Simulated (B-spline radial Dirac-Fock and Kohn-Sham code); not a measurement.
## Magnetic form factor of the 4f shell of At³⁵⁺

System: astatine as At³⁵⁺ in the configuration [Kr] 4d10 4f4.

Calculated with a radial B-spline solver, using relativistic Hartree-Fock (Dirac-Fock) wave functions, averaged over the configuration. ⟨j_K⟩ is the integral of the 4f radial density with the spherical Bessel function j_K(4πsr), s = sin θ/λ.

Hund's rules give S = 2, L = 6, J = 4 for 4f4, so g = 0.600, and the dipole approximation is F = ⟨j0⟩ + C₂⟨j2⟩ with C₂ = (2 − g)/g = 2.333.

| s (Å⁻¹) | ⟨j0⟩ | ⟨j2⟩ | ⟨j4⟩ | ⟨j6⟩ | F (dipole) |
| --- | --- | --- | --- | --- | --- |
| 0 | 1.0000 | 0.0000 | 0.0000 | 0.0000 | 1.0000 |
| 0.05 | 0.9974 | 0.0010 | 0.0000 | 0.0000 | 0.9998 |
| 0.1 | 0.9897 | 0.0041 | 0.0000 | 0.0000 | 0.9993 |
| 0.15 | 0.9770 | 0.0092 | 0.0000 | 0.0000 | 0.9984 |
| 0.2 | 0.9595 | 0.0161 | 0.0001 | 0.0000 | 0.9970 |
| 0.25 | 0.9373 | 0.0247 | 0.0002 | 0.0000 | 0.9950 |
| 0.3 | 0.9110 | 0.0349 | 0.0005 | 0.0000 | 0.9925 |
| 0.35 | 0.8808 | 0.0465 | 0.0009 | 0.0000 | 0.9891 |
| 0.4 | 0.8471 | 0.0591 | 0.0015 | 0.0000 | 0.9850 |
| 0.45 | 0.8104 | 0.0726 | 0.0024 | 0.0000 | 0.9798 |
| 0.5 | 0.7711 | 0.0867 | 0.0035 | 0.0001 | 0.9734 |
| 0.6 | 0.6870 | 0.1157 | 0.0067 | 0.0002 | 0.9570 |
| 0.7 | 0.5987 | 0.1441 | 0.0114 | 0.0006 | 0.9349 |
| 0.8 | 0.5097 | 0.1701 | 0.0178 | 0.0012 | 0.9067 |
| 0.9 | 0.4234 | 0.1924 | 0.0256 | 0.0021 | 0.8722 |
| 1 | 0.3423 | 0.2098 | 0.0348 | 0.0035 | 0.8318 |
| 1.1 | 0.2684 | 0.2219 | 0.0450 | 0.0055 | 0.7862 |
| 1.2 | 0.2028 | 0.2286 | 0.0557 | 0.0081 | 0.7361 |
| 1.4 | 0.0986 | 0.2268 | 0.0771 | 0.0153 | 0.6277 |
| 1.6 | 0.0286 | 0.2090 | 0.0957 | 0.0246 | 0.5162 |

Radial moments of the shell: ⟨r²⟩ = 0.1403, ⟨r⁴⟩ = 0.03170, ⟨r⁶⟩ = 0.01057 in powers of bohr.
